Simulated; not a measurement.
Values are calculated unless marked as measured or tabulated.
Bh+, 106 electrons, occupied as [Rn] 5f14 6d4 7s2.

Level of theory: Dirac Kohn-Sham, PBE, spin-unpolarised, spherical densities, finite nucleus; open shells are shared between the two j in proportion to 2j + 1; Fermi nuclear charge, rms radius 5.97 fm (estimated from 0.836 A^(1/3) + 0.57 fm) (a radial shooting solver on a logarithmic mesh with Libxc functionals).

Energy parts (Ry):
total: -83584.6798
kinetic: 113724.8412
electron-nucleus: -226242.9326
Hartree: 30214.1726
exchange-correlation: -1280.7610

Orbitals (lengths in bohr, moments of r in powers of bohr; <r^-3> diverges for s and p1/2):
| orbital | occ. | eigenvalue (Ry) | <r^-3> | <1/r> |
|---|---|---|---|---|
| 1s1/2 | 2 | -12440.11 | - | 166.1 |
| 2s1/2 | 2 | -2472.681 | - | 43.79 |
| 2p1/2 | 2 | -2403.580 | - | 44.12 |
| 2p3/2 | 4 | -1786.895 | 62090 | 27.22 |
| 3s1/2 | 2 | -653.8551 | - | 15.53 |
| 3p1/2 | 2 | -620.6243 | - | 15.52 |
| 3p3/2 | 4 | -473.1029 | 16500 | 11.02 |
| 3d3/2 | 4 | -420.9924 | 2980 | 10.92 |
| 3d5/2 | 6 | -394.3635 | 2063 | 10.19 |
| 4s1/2 | 2 | -181.8522 | - | 6.637 |
| 4p1/2 | 2 | -165.8806 | - | 6.548 |
| 4p3/2 | 4 | -124.6451 | 4727 | 5.015 |
| 4d3/2 | 4 | -99.66433 | 827.3 | 4.846 |
| 4d5/2 | 6 | -92.69145 | 553.5 | 4.585 |
| 4f5/2 | 6 | -59.81743 | 148.0 | 4.362 |
| 4f7/2 | 8 | -57.80751 | 135.2 | 4.265 |
| 5s1/2 | 2 | -45.06094 | - | 3.047 |
| 5p1/2 | 2 | -38.13680 | - | 2.941 |
| 5p3/2 | 4 | -26.80775 | 1290 | 2.345 |
| 5d3/2 | 4 | -16.70383 | 199.5 | 2.134 |
| 5d5/2 | 6 | -15.06276 | 130.5 | 2.026 |
| 5f5/2 | 6 | -3.49152 | 23.08 | 1.596 |
| 5f7/2 | 8 | -3.19111 | 20.56 | 1.552 |
| 6s1/2 | 2 | -7.80905 | - | 1.307 |
| 6p1/2 | 2 | -5.52036 | - | 1.189 |
| 6p3/2 | 4 | -3.47728 | 214.8 | 0.9319 |
| 6d3/2 | 1.6 | -1.04006 | 17.47 | 0.6531 |
| 6d5/2 | 2.4 | -0.90344 | 10.49 | 0.6055 |
| 7s1/2 | 2 | -1.09917 | - | 0.4711 |

The highest occupied level is 6d5/2 at -12.292 eV. The density falls to 0.001 e/bohr^3 at r = 4.39 bohr. Summed over all electrons, <r^2> = 72.37 bohr^2, which gives a Langevin (diamagnetic) susceptibility term of -57.3 x 10^-6 cm^3/mol. The electron density at the nucleus is 2.244e+07 e/bohr^3.

Cost: the run behind this took 0.28 s (wall time) on one thread (processor not recorded).
